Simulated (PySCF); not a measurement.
Structure problem from calculated spectra and properties.

Formula: C6H19BN2Si.

| Item | Value |
| --- | --- |
| NMR, other nuclei | isotropic shieldings of nuclei other than C and H, by class: 30 (1 B), 260 (1 N), 261 (1 N), 417 (1 Si) ppm [GIAO HF/pcSseg-1] |
| 13C NMR | chemical shifts (computed TMS as zero) by class: 49.6 (1 C), 34.2 (2 C), 32.4 (1 C), 10.1 (2 C) ppm [GIAO HF/pcSseg-1] |
| 1H NMR | chemical shifts (computed TMS as zero) by class: 4.09 (2 H), 2.53 (2 H), 2.36 (6 H), 2.19 (3 H), 0.71 (6 H) ppm [GIAO HF/pcSseg-1] |
| Rotational structure | rotational constants A, B, C: 2.443, 0.484, 0.467 GHz [PBE0-D3(BJ)/def2-SVP] |
| Dipole | 0.76 D [HF/pcSseg-1] |

Gas-phase values; electronic properties from PySCF, density fitting. Levels stand in brackets. One conformer (not necessarily the lowest) at the PBE0-D3(BJ)/def2-SVP geometry, without solvent, vibrations or thermal averaging. NMR values are class means; diastereotopic atoms form classes of their own.

Question: Give a SMILES that accounts for the data.

Answer: Numbering: `[CH3:1][B:2]([CH3:3])[CH2:4][N:5]([CH3:6])[SiH2:7][N:8]([CH3:9])[CH3:10]`. 6 carbons fall into 4 classes; from least to most shielded: sp3 carbon bound to nitrogen [C4] (49.6 ppm), N-methyl carbon [C9/C10] (34.2 ppm, 2 C, up to 2.2 ppm apart in this geometry), N-methyl carbon [C6] (32.4 ppm), sp3 carbon bound to boron [C1/C3] (10.1 ppm, 2 C). Hydrogen classes from least to most shielded: 2 H on an SiH2 silicon, Si7 (4.09 ppm), 2 H on an sp3 carbon bound to nitrogen, C4 (2.53 ppm), 6 H on 2 N-methyl carbons, C9/C10 (2.36 ppm, a mean of values up to 0.7 ppm apart in this geometry), 3 H on an N-methyl carbon, C6 (2.19 ppm, a mean of values up to 0.7 ppm apart in this geometry), 6 H on 2 like atoms (sp3 carbon bound to boron), C1/C3 (0.71 ppm, a mean of values up to 1.0 ppm apart in this geometry). The other shieldings belong to: 30 ppm, three-coordinate boron [B2]; 260 ppm, silicon-bound nitrogen [N5]; 261 ppm, silicon-bound nitrogen [N8]; 417 ppm, SiH2 silicon [Si7]. The optimised geometry has point group C1 and is an asymmetric top. Structure: `CB(C)CN(C)[SiH2]N(C)C`. The assignments are read from this structure; whether some other isomer fits the data as well wasn't checked.

The values belong to the conformer `[CH3:1][B:2]([CH3:3])[CH2:4][N:5]([CH3:6])[SiH2:7][N:8]([CH3:9])[CH3:10]`: C1–B2–C4–N5 -9°, B2–C4–N5–C6 -74°, C4–N5–Si7–N8 140°, N5–Si7–N8–C9 142°.

Wall-clock times with 29 atoms in the input: HF/pcSseg-1 NMR shielding, 43 s; PBE0-D3(BJ)/def2-SVP geometry optimisation, 7 min. They ran on one thread of Arm Neoverse V1. Each time covers all that its run computed. The hosts were shared, so the times are rough.
